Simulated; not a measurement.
Geometry optimisation, DFT PBE, scalar-relativistic, plane waves, PAW.

Input file:

```yaml
crystal:
  lattice:
    - [11.518769, 0.0, 0.0]
    - [3.83959, 6.650365, 0.0]
    - [0.0, 0.0, 20.128765]
  atoms:
    - { symbol: H, position: [0.11111112, 0.16666666, 0.04968015] }
    - { symbol: H, position: [0.44444446, 0.16666666, 0.04968015] }
    - { symbol: H, position: [0.77777781, 0.16666666, 0.04968015] }
    - { symbol: H, position: [0.11111112, 0.66666663, 0.04968015] }
    - { symbol: H, position: [0.44444446, 0.66666663, 0.04968015] }
    - { symbol: H, position: [0.77777781, 0.66666663, 0.04968015] }
    - { symbol: Si, position: [0.11111112, 0.16666666, 0.12420037] }
    - { symbol: Si, position: [0.44444446, 0.16666666, 0.12420037] }
    - { symbol: Si, position: [0.77777781, 0.16666666, 0.12420037] }
    - { symbol: Si, position: [0.11111112, 0.66666663, 0.12420037] }
    - { symbol: Si, position: [0.44444446, 0.66666663, 0.12420037] }
    - { symbol: Si, position: [0.77777781, 0.66666663, 0.12420037] }
    - { symbol: Si, position: [-0.11111111, 0.33333332, 0.16313733] }
    - { symbol: Si, position: [0.22222223, 0.33333332, 0.16313733] }
    - { symbol: Si, position: [0.55555558, 0.33333332, 0.16313733] }
    - { symbol: Si, position: [-0.11111111, 0.83333329, 0.16313733] }
    - { symbol: Si, position: [0.22222223, 0.83333329, 0.16313733] }
    - { symbol: Si, position: [0.55555558, 0.83333329, 0.16313733] }
    - { symbol: Si, position: [-0.11111111, 0.33333332, 0.27994822] }
    - { symbol: Si, position: [0.22222223, 0.33333332, 0.27994822] }
    - { symbol: Si, position: [0.55555558, 0.33333332, 0.27994822] }
    - { symbol: Si, position: [-0.11111111, 0.83333329, 0.27994822] }
    - { symbol: Si, position: [0.22222223, 0.83333329, 0.27994822] }
    - { symbol: Si, position: [0.55555558, 0.83333329, 0.27994822] }
    - { symbol: Si, position: [0.0, 0.0, 0.31888519] }
    - { symbol: Si, position: [0.33333335, 0.0, 0.31888519] }
    - { symbol: Si, position: [0.66666669, 0.0, 0.31888519] }
    - { symbol: Si, position: [0.0, 0.49999997, 0.31888519] }
    - { symbol: Si, position: [0.33333335, 0.49999997, 0.31888519] }
    - { symbol: Si, position: [0.66666669, 0.49999997, 0.31888519] }
    - { symbol: F, position: [0.33333335, 0.0, 0.40383824] }
    - { symbol: F, position: [0.66666669, 0.0, 0.40383824] }
    - { symbol: F, position: [0.0, 0.49999997, 0.40383824] }
    - { symbol: F, position: [0.33333335, 0.49999997, 0.40383824] }
    - { symbol: F, position: [0.66666669, 0.49999997, 0.40383824] }
    - { symbol: Hf, position: [0.01072854, 0.81368586, 0.50021772], spin: 1.0 }
magnetization:
  spin_polarized: true
basis:
  ecutwfc: 420.0
kpoints:
  mp_grid: { grid: [1, 2, 1] }
hamiltonian:
  xc: pbe
  pseudopotentials: { kind: paw, paw: { folder: soft_1 } }
scf:
  occupations: { method: fermi_dirac, width: 0.05 }
  lower_state_search: "off"
relax:
  f_tol: 0.03
  max_steps: 60
  adjacent_minimum: "off"
  constraints: [{ sites: [0, 1, 2, 3, 4, 5, 6, 7, 8, 9, 10, 11] }]
output:
  write_density: true
  write_potential: true
  elf: true
  volumetric_format: npy
```

Run as:

```bash
$ dft run input.yaml --threads 4 --pin off --max-ram 10240MiB --backend cpu --events-out ev --progress --plain --runs-dir out
```

Task: Where does it end, and by what steps?

Result: The calculation hadn't finished when its time ran out. Limits of this set-up: coarse k mesh, thin slab, slab without dipole correction, a typed lattice constant that wasn't relaxed here. After 29 steps the energy has fallen by 5.890 eV; F33 moved furthest, 2.65 Å. Parted: Si28–F33 (1.71 → 3.89 Å). Joined: Si22–Hf36 (4.63 → 2.76 Å), Si25–Hf36 (3.90 → 2.60 Å), Si27–Hf36 (5.04 → 3.18 Å), Si28–Hf36 (4.41 → 2.65 Å), F32–Hf36 (3.98 → 2.10 Å), F33–Hf36 (3.14 → 1.90 Å).

```
step  energy less start (eV)  largest force component (eV/Å)  accepted
   0                  0.0000                           1.736       yes
   2                 -1.2182                           1.280       yes
   4                 -1.7788                           0.819       yes
   6                 -2.0779                           0.659       yes
   8                 -2.5468                           0.898       yes
  10                 -2.9158                           0.236       yes
  12                 -3.0417                           0.338       yes
  14                 -3.6206                           1.144       yes
  16                 -4.3453                           1.118       yes
  18                 -4.8826                           0.712       yes
  20                 -5.2482                           0.801       yes
  22                 -5.5134                           0.474       yes
  24                 -5.7042                           0.374       yes
  26                 -5.8281                           0.243       yes
  28                 -5.8885                           0.133       yes
  29                 -5.8901                           0.211       yes
```

```xyz
36
Lattice="11.5188 0.0000 0.0000 3.8396 6.6504 0.0000 0.0000 0.0000 20.1288" Properties=species:S:1:pos:R:3
H 1.920 1.108 1.000
H 5.759 1.108 1.000
H 9.599 1.108 1.000
H 3.840 4.434 1.000
H 7.679 4.434 1.000
H 11.519 4.434 1.000
Si 1.920 1.108 2.500
Si 5.759 1.108 2.500
Si 9.599 1.108 2.500
Si 3.840 4.434 2.500
Si 7.679 4.434 2.500
Si 11.519 4.434 2.500
Si 0.004 2.217 3.324
Si 3.828 2.220 3.283
Si 7.676 2.213 3.254
Si 1.910 5.547 3.139
Si 5.757 5.548 3.285
Si 9.600 5.546 3.260
Si 0.016 2.172 5.728
Si 3.765 2.278 5.648
Si 7.674 2.253 5.620
Si 1.973 5.500 5.426
Si 5.680 5.562 5.659
Si 9.519 5.517 5.625
Si -0.085 -0.035 6.599
Si 3.768 0.042 6.374
Si 7.688 -0.027 6.031
Si 1.881 3.396 6.556
Si 5.722 3.337 6.386
Si 9.596 3.305 6.402
F 3.802 0.017 8.007
F 7.896 -0.183 7.891
F 2.601 5.110 9.968
F 5.726 3.313 8.019
F 9.567 3.329 8.040
Hf 2.044 5.471 8.190
```

The run took 18 min on 4 threads of Arm Neoverse V2, on a shared host, peak memory 3.9 GiB.
